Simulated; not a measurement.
The numbers below are computed, except where a source is named.
Q: The mean radii <r> (bohr) of the occupied orbitals of an atom or ion are listed with their occupations. Level of theory: non-relativistic Kohn-Sham, LDA (Slater exchange, Perdew-Wang correlation), spin-unpolarised, spherical densities, point nucleus (a radial shooting solver on a logarithmic mesh with Libxc functionals).

orbital  occ.      <r>
1s          2  0.01575
2s          2  0.06582
2p          6  0.05546
3s          2   0.1633
3p          6   0.1547
3d         10   0.1338
4s          2   0.3460
4p          6   0.3446
4d         10   0.3390
4f         14   0.3223
5s          2   0.7013
5p          6   0.7267
5d         10   0.7925
6s          2    1.418
5f          5   0.9906
6p          2    1.515

Name the element and its charge.

A: Z = 96, curium, charge +9: Cm9+ in [Hg] 5f5 6p2. The 1s radius gives Z: for a bare nucleus <r> = 1.5/Z, 0.01562 bohr for Z = 96, and screening makes it slightly larger (0.01575 here). The occupations add up to 87, and the charge is Z minus that.

Timing: the run behind this took 0.13 s on one thread (processor not recorded).
